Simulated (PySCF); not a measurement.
## Tm(CN)3 at several levels of theory

Computed with PySCF 2.14.0 (density fitting, no spin-orbit coupling) at the geometry relaxed with PBE0:

```xyz
7
Tm(CN)3 (singlet in the valence; each metal's 4f electrons, 12 of them, lie in its core potential, out of spins and levels)
Tm    0.0000    0.0000    0.0000
C     2.3106    0.0000    0.0000
N     3.4768    0.0000    0.0000
C    -1.1553    2.0011    0.0000
N    -1.7384    3.0110    0.0000
C    -1.1553   -2.0011    0.0000
N    -1.7384   -3.0110    0.0000
```

```tsv
level	basis	state	HOMO (eV)	gap (eV)	charge on Tm1 (e)	population of f-type functions on Tm1 (polarisation alone where 4f lies in the core)	dipole about the centre of mass (D)	largest force component (eV/Å)
PBE0	Tm lcecp-1-SVP with ECP58, C def2-SVP, N def2-SVP	singlet	-9.95	6.25	1.39	0.03	0.00	0.01
PBE	the same	singlet	-8.19	3.73	1.18	0.02	0.00	1.62
PBE0	Tm lcecp-1-TZVP with ECP58, C def2-TZVP, N def2-TZVP	singlet	-10.05	6.26	1.62	0.02	0.00	0.94
```

In the lcecp rows the 4f levels are missing from HOMO and gap, and the state counts the valence alone.

Charges are Mulliken's, which hang on the basis. The relaxation used the grid (50, 194), these runs (75, 302) or, all-electron (x2c bases, spin-free X2C Hamiltonian), (99, 590).

Q: What does revPBE with Tm lcecp-1-SVP with ECP58, C def2-SVP, N def2-SVP give here?

A: state singlet, HOMO (eV) -8.14, gap (eV) 3.81, charge on Tm1 (e) 1.23, population of f-type functions on Tm1 (polarisation alone where 4f lies in the core) 0.03, dipole about the centre of mass (D) 0.00, largest force component (eV/Å) 1.92. Time: 6.4 s on 2 threads of Arm Neoverse V1, with other jobs on the host, from an already converged density.

In the first row's basis the gap widens with exact exchange: 3.7 to 3.8 eV for PBE, revPBE (none); 6.2 eV for PBE0 (a fixed share).

An lcecp potential fixes the number of 4f electrons, so in runs with it no electron can move into or out of that shell.
